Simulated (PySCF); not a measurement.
C4H7NSi, SMILES C1=C[SiH2]C=NC1.

Coordinates come from a PBE0-D3(BJ)/def2-SVP optimisation. This is a generated structure with no PubChem entry under its InChIKey; it may be hypothetical. Other conformers were not sampled.

Two levels are set side by side: PBE/def2-TZVP (PySCF) and CAM-B3LYP/def2-TZVP (PySCF). Same geometry, gas phase. Differences are taken from unrounded values.

| quantity | CAM-B3LYP | PBE | PBE minus CAM-B3LYP |
|---|---|---|---|
| orbital gap (eV) | 8.50 | 3.46 | -5.03 |
| highest occupied level (eV) | -8.06 | -5.32 | 2.74 |
| lowest empty level (eV) | 0.44 | -1.85 | -2.29 |
| dipole moment (D) | 1.47 | 1.39 | -0.07 |
| mean polarisability (bohr³) | 76.0 | 79.7 | 3.7 |

Without exact exchange PBE keeps part of each electron's self-repulsion, which lifts occupied levels and narrows the gap. Loosely held outer electrons make PBE densities more polarisable. Differences between two approximate levels are no errors against the true value.

Rough cost on one machine, each run with all the roots and properties that it gave: CAM-B3LYP against PBE within a factor of 2.
